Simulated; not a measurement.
Values are calculated unless marked as measured or tabulated.
Coulomb parameter of the 4f shell of the samarium ion Sm2+ in the model configuration [Xe] 4f4.5 5d1.5, as a second difference U = [E(n + 0.5) + E(n - 0.5) - 2 E(n)] / (0.5)^2 with all orbitals relaxed. "Bare": the charge of the atom changes with n. "Screened": the 5d shell takes up the change at fixed total charge, which measures U(4f,4f) + U(5d,5d) - 2 U(4f,5d). Code: a radial shooting solver on a logarithmic mesh with Libxc functionals. Model: Dirac Kohn-Sham, PBE, spin-unpolarised, spherical densities, point nucleus; open shells are shared between the two j in proportion to 2j + 1. Estimate both.

Answer. U(bare) = 17.034 eV, U(screened by 5d) = 5.120 eV.

Timing: 5 timed runs behind this needed 0.24 to 0.25 s of wall time each (median 0.24 s), on one thread (processor not recorded).
